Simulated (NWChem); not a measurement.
System: Al2H2F4; SMILES of its parts [F][AlH][F].[F][AlH][F]

NWChem input:

```
start job
memory heap 200 mb stack 900 mb global 1100 mb
geometry units angstroms noautoz
  Al     0.000000     1.266904     0.000000
  Al     0.000000    -1.266904     0.000000
  H      0.000000     0.000000     1.179979
  F      1.456900     2.043201     0.000000
  F     -1.456900     2.043201     0.000000
  H      0.000000     0.000000    -1.179979
  F      1.456900    -2.043201     0.000000
  F     -1.456900    -2.043201     0.000000
end
basis spherical
  Al library 6-31+g*
  H library 6-31+g*
  F library 6-31+g*
end
dft
  xc xpbe96 cpbe96
  iterations 150
end
tddft
  cis
  nroots 6
  notriplet
end
task tddft energy
```

Coordinates come from a PBE0/def2-SVP optimisation.

Vertical excitations in the gas phase.

### Question
Predict the main results of this run. (PBE/6-31+G* (spherical d), TDA.) Quantities: basis functions; lowest excitation, singlet (eV); oscillator strength of that lowest state; orbital gap (eV).

### Answer
```yaml
number_of_basis_functions: 120
lowest excitation, singlet (eV): 6.46
oscillator_strength_of_that_lowest_state: 0.000
orbital gap (eV): 6.30
```
